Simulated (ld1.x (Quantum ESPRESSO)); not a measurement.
Sm (Z = 62): ultrasoft pseudisation with PBE, scalar-relativistic reference atom.

* Element: samarium (Sm)
* Generator: ld1.x (Quantum ESPRESSO) 7.5
* Type: ultrasoft
* Functional: PBE
* Relativity: scalar-relativistic
* Frozen core: [Kr] 4d10
* Valence charge: 16
* Reference configuration: 4f6 5s2 5p6 5d0 6s2 6p0
* Partial waves: 5s (bound): rcut 1.85, rcutus 2.25 bohr; 6s (bound): rcut 1.85, rcutus 2.25 bohr; 5p (bound): rcut 2.20, rcutus 2.55 bohr; 6p (bound, empty): rcut 2.20, rcutus 2.55 bohr; 5d (bound, empty): rcut 3.40, rcutus 4.60 bohr; 5d channel at 1.85 Ry: rcut 3.40, rcutus 4.60 bohr; 4f (bound): rcut 0.60, rcutus 0.85 bohr; 4f channel at 1.25 Ry: rcut 0.60, rcutus 0.85 bohr
* Local potential: all-electron potential smoothed inside 1.75 bohr (lloc = -1)
* Core correction: Bessel-smoothed model core, default radius (core density twice the valence density)
* Augmentation charge: PSQ, radius 0.45 bohr

**Question.** Does this generation succeed?

**Answer.** No. ld1.x (Quantum ESPRESSO) 7.5 stopped with "find_q: too many iterations": no Bessel wave vectors were found that match the logarithmic derivative at the chosen radius.

The calculation behind this lasted 0.19 s of wall time on one thread (processor not recorded).
